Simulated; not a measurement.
Results of a calculation; reference values are marked as such.
Q: These are the eigenvalues of the occupied orbitals of an atom or ion with whole-number occupations (eV). Level of theory: scalar-relativistic Kohn-Sham, PBE, spin-unpolarised, spherical densities, point nucleus (a radial shooting solver on a logarithmic mesh with Libxc functionals).

1s: -135658.2
2s: -28540.57
2p: -23817.27
3s: -9652.707
3p: -8346.936
3d: -7347.058
4s: -4508.281
4p: -4031.445
4d: -3634.012

Which element is it, and in what charge state? The configuration may be excited.

A: Z = 97, berkelium, charge +58: Bk58+ in [Kr] 4d3. The list shows which subshells hold electrons but not how many an open one holds; the 1s level, -4985.3 hartree, gives Z - s = 99.9 by -(Z - s)^2/2, which with screening and relativity narrows Z to a few neighbours, and the depths of the outer levels then fix element, charge and occupations together.

The run behind this took 0.11 s of wall time on one thread (processor not recorded).
